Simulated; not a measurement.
Values are calculated unless marked as measured or tabulated.
Excited configurations of Hs3+: one electron is placed in a higher orbital outside [Rn] 5f14 6d4. The ground configuration is [Rn] 5f14 6d4 7s1. Level of theory: scalar-relativistic Kohn-Sham, PBEsol, spin-polarised, spherical densities, finite nucleus; open shells are filled with parallel spins first (spin-orbit coupling, left out, can overturn this in heavy ions); Fermi nuclear charge, rms radius 5.97 fm (estimated from 0.836 A^(1/3) + 0.57 fm) (a radial shooting solver on a logarithmic mesh with Libxc functionals). Excitation = E - E(ground); binding = E(ion) - E, where the ion is the core of charge +4; n* = 4/sqrt(2 binding) in atomic units, and the quantum defect is n - n*.

| outer orbital | excitation (eV) | binding (eV) | n* | quantum defect | eigenvalue (eV) | <r> (bohr) |
|---|---|---|---|---|---|---|
| 6f | 23.582 | 15.551 | 3.741 | 2.259 | -12.778 | 3.675 |
| 7p | 12.089 | 27.044 | 2.837 | 4.163 | -23.718 | 3.008 |
| 7f | 29.079 | 10.055 | 4.653 | 2.347 | -8.763 | 6.865 |

Estimate the row for 7d.

Answer. excitation (eV) 22.093; binding (eV) 17.040; n* 3.574; quantum defect 3.426; eigenvalue (eV) -14.915; <r> (bohr) 4.287. The Delta-SCF ionisation energy is 39.134 eV (NIST Atomic Spectra Database: 37.7 eV, semi-empirical). Self-interaction in the functional shifts the binding energies and quantum defects, so they are the method's values and not measured ones. Open shells are spherical and high-spin; term and fine-structure splittings are not resolved. Spin-orbit splitting is averaged out at the scalar-relativistic level.

Time and hardware: 6 timed runs behind this took 0.39 to 0.41 s of wall time each (median 0.39 s), on one thread (processor not recorded).
